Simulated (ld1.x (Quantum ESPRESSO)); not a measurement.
# Cf PAW: all-electron and pseudo phase curves

californium (Cf), PAW, made with ld1.x (Quantum ESPRESSO) 7.5 (PBEsol, non-relativistic). Core [Xe] 4f14 5d10, reference 5f10 6s2 6p6 6d0 7s2 7p0. Waves: 6s (bound): rcut 2.00, rcutus 2.35 bohr; 7s (bound): rcut 2.00, rcutus 2.35 bohr; 6p (bound): rcut 2.80, rcutus 3.55 bohr; 7p (bound, empty): rcut 2.80, rcutus 3.55 bohr; 6d (bound, empty): rcut 2.25, rcutus 3.05 bohr; 6d channel at 2.45 Ry: rcut 2.25, rcutus 3.05 bohr; 5f (bound): rcut 0.95, rcutus 1.05 bohr; 5f channel at 0.5 Ry: rcut 0.95, rcutus 1.05 bohr. Local part: all-electron potential smoothed inside 3.00 bohr (lloc = -1). Core correction: Bessel-smoothed model core inside 0.65 bohr. Augmentation charge: PSQ, inside the norm-conserving radii.

The phase is arctan(r·u′/u) with u = r·R(r), unwrapped; energies in Ry, scanned from -5 to 5 Ry. A pole is an energy at which the radial function vanishes at the test radius. The pseudo phase is shifted by a multiple of π to meet the all-electron one at the reference energy, and phase errors are pseudo minus all-electron; the curves can meet again beyond the range given. Levels narrower than the energy grid can be missing from the lists of poles.

Q: For each channel, where are the poles, and over which energies does the pseudopotential scatter like the atom?

A:

```tsv
channel	radius (bohr)	reference energy (Ry)	poles, all-electron	poles, pseudo	unbroken range about the reference energy with phases within 0.05 rad	phase error 1 Ry above the reference energy (rad)
s	3.84	-0.24	-2.78, 1.06	-2.78, 1.06	below 2.8	+0.000
p	3.84	-0.10	-1.62, 1.75	-1.62, -0.26, 0.83	-0.2 to 0.0	-0.251
d	3.84	-0.18	0.13, 3.24	0.13, 2.96, 3.36	below 3.0	+0.006
f	3.84	-0.90	-0.88, 2.03	-0.88, 2.03	below 3.4	+0.000
```

The ghost test of this file was not conclusive. Its overlap operator is not positive definite in a basis up to 400 Ry (lowest eigenvalue s -0.13, p -6.53), so the file is unfit for use: the generalised eigenproblem breaks down once the basis is large enough, and its test numbers describe a broken file.

Phases in the d channel:

```csv
E (Ry),all-electron,pseudo
-5.00,1.453,1.453
-4.74,1.450,1.450
-4.48,1.446,1.446
-4.22,1.442,1.443
-3.96,1.438,1.438
-3.70,1.433,1.433
-3.44,1.428,1.428
-3.18,1.422,1.422
-2.92,1.415,1.415
-2.66,1.407,1.408
-2.40,1.398,1.398
-2.14,1.387,1.387
-1.88,1.373,1.374
-1.62,1.355,1.356
-1.36,1.331,1.333
-1.10,1.297,1.298
-0.84,1.238,1.239
-0.58,1.105,1.107
-0.32,0.454,0.457
-0.06,-1.324,-1.323
0.20,-1.617,-1.615
0.46,-1.738,-1.735
0.72,-1.848,-1.843
0.98,-2.014,-2.005
1.24,-2.405,-2.386
1.50,-3.456,-3.435
1.76,-4.190,-4.188
2.02,-4.435,-4.435
2.28,-4.547,-4.547
2.54,-4.613,-4.613
2.80,-4.657,-4.660
3.06,-4.692,-7.808
3.32,-4.721,-7.850
3.58,-4.747,-7.874
3.84,-4.774,-7.896
4.10,-4.803,-7.917
4.36,-4.839,-7.939
4.62,-4.889,-7.964
4.88,-4.968,-7.992
```

The calculation behind this needed 1.8 s of wall time on one thread (processor not recorded).
